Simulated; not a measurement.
Reaction (redistribution): `[OH][SnH]([Cl])[Cl]` + `O[SiH2]CBr` → `[OH][Sn]([Cl])([Cl])[Br]` + `C[SiH2]O`

Calculated with an electronic-structure code (gas phase, PBE0-D4/def2-TZVP geometries, no zero-point term in ΔE). CCSD(T)/CBS adds triple-zeta CCSD(T) − MP2 to the extrapolated MP2 energy (def2 sets, frozen cores). This one scheme is used for every species. DFT in def2-TZVPP. B3LYP here is the variant with VWN-RPA as its local correlation; programs differ in this. def2 core potentials past Kr. For Br, Sn outer-core shells are correlated without core-valence functions, which leaves a few kJ/mol of doubt a bond. Scalar relativity is left out up to krypton. One conformer a species, not always the lowest.

`[OH][SnH]([Cl])[Cl]`:

```xyz
6

O    -0.620    0.177   -1.450
Sn    0.201   -0.358    0.223
Cl   -1.321   -0.003    1.925
Cl    1.972    1.063    0.649
H    -0.913    1.092   -1.462
H     0.681   -1.972    0.115
```

`O[SiH2]CBr`:

Z-matrix (Å, degrees):
```
Si
C 1 1.877
O 1 1.649 2 111.4
H 1 1.486 2 107.7 3 -122.1
H 1 1.479 2 108.5 3 117.2
Br 2 1.948 1 106.1 3 -177.9
H 2 1.089 1 113.4 3 -60.9
H 2 1.089 1 114.0 3 64.9
H 3 0.957 1 118.3 2 -84.9
```

`[OH][Sn]([Cl])([Cl])[Br]`:

```xyz
6

O    -0.585   -0.982    1.140
Sn    0.217    0.057   -0.279
Cl    1.856   -1.263   -1.166
Cl   -1.353    0.539   -1.887
Br    1.138    2.154    0.575
H    -1.272   -0.505    1.616
```

`C[SiH2]O`:

Z-matrix (Å, degrees):
```
C
Si 1 1.863
H 1 1.093 2 111.0
H 1 1.094 2 110.2 3 119.8
H 1 1.093 2 111.5 3 -120.7
O 2 1.652 1 112.6 3 57.7
H 2 1.492 1 108.9 3 -179.5
H 2 1.483 1 110.6 3 -59.4
H 6 0.957 2 117.7 1 68.6
```

CCSD(T)/CBS gives -154.2 kJ/mol.

Another level gave -148.3 kJ/mol. Which?
A. LDA (SPW92)/def2-TZVPP
B. B3LYP-D4/def2-TZVPP
C. SCS-MP2/def2-TZVPP
D. BHLYP-D4/def2-TZVPP

C. SCS-MP2/def2-TZVPP -148.3, B3LYP-D4 -153.0, BHLYP-D4 -157.9, LDA (SPW92) -141.3 kJ/mol.

Largest T1 diagnostic among the species: 0.012.

From BLYP to BHLYP (50 % exact exchange), in def2-TZVPP and without D4, ΔE moves by −6.2 kJ/mol. In def2-TZVPP, CCSD(T) changes the Hartree–Fock value by +12.1 kJ/mol (the triples alone add +0.7 kJ/mol) and MP2 changes it by +6.0 kJ/mol. Leaving LDA and LC-ωPBE aside and taking each functional with its dispersion term where it has one, the values, not all of them listed here, spread over 9.8 kJ/mol, from BHLYP-D4 to revPBE-D4. LDA lies +5.8 kJ/mol from PBE without D4.

CCSD(T)/CBS has its own doubt, a few kJ/mol and more with outer-core shells, so smaller differences from it don't rank the levels.

Wall-clock times of runs on species here (6 to 9 atoms): revPBE-D4/def2-TZVPP single point (4 runs), 1.5 to 4.8 s each; PBE-D4/def2-TZVPP single point (4 runs), 2 to 4.8 s each; LC-wPBE/def2-TZVPP single point (3 runs), 2.2 to 3.7 s each; B3LYP-D4/def2-TZVPP single point (4 runs), 3 to 8.6 s each; PBE0-D4/def2-TZVP relaxation (4 runs), 21 to 54 s each; PBE0-D4/def2-TZVP vibrational analysis (3 runs), 96 s to 2.2 min each. They ran on 2 to 4 threads of Arm Neoverse V2 or Intel Xeon 6975P-C (where recorded). Some hosts were shared, and the program was a development build.
